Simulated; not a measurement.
Reaction (substitution at a C–B bond): `COB(C)Br` + `C=C(O)C=N` → `C=C(C=N)OC` + `COBBr`

Program: an electronic-structure code. Geometries: PBE0-D4/def2-TZVP. ΔE: electronic, gas phase. CBS: MP2 limit from def2 TZ/QZ plus the TZ coupled-cluster correction, frozen cores. DFT in def2-TZVPP. For Br outer-core shells are correlated without core-valence functions, which leaves a few kJ/mol of doubt a bond. Scalar relativity is left out up to krypton. One conformer a species, not always the lowest.

Problem. Is it downhill or uphill in electronic energy at CCSD(T)/CBS, and by how much? (An estimate is asked.)

Solution. Computed: Uphill: ΔE = +32.1 kcal/mol.

Problem. What do these levels give: r2SCAN-D4, ωB97M-V, revPBE, BHLYP, MP2/def2-SVP, HF/def2-TZVPP? (Best estimate.)

Solution. The calculation gave: r2SCAN-D4 34.3, ωB97M-V 32.3, revPBE 33.0, BHLYP 30.6, MP2/def2-SVP 31.7, HF/def2-TZVPP 27.1 kcal/mol.

Largest T1 diagnostic among the species: 0.013.

Leaving LDA and LC-ωPBE aside and taking each functional with its dispersion term where it has one, the values, not all of them listed here, spread over 3.4 kcal/mol, from BHLYP-D4 to r2SCAN-D4. LDA lies +3.4 kcal/mol from PBE without D4. At CCSD(T), def2-SVP lies −3.0 kcal/mol from the extrapolated value and def2-TZVPP −1.3 kcal/mol.

Wall-clock times of runs on species here (8 to 13 atoms): LC-wPBE/def2-TZVPP single point (2 runs), 3.1 to 3.4 s each; CCSD(T)/def2-TZVPP single point (4 runs), 37 s to 7.8 min each. They ran on 2 to 4 threads of Arm Neoverse V1 or Arm Neoverse V2 (where recorded). Some hosts were shared, and the program was a development build.
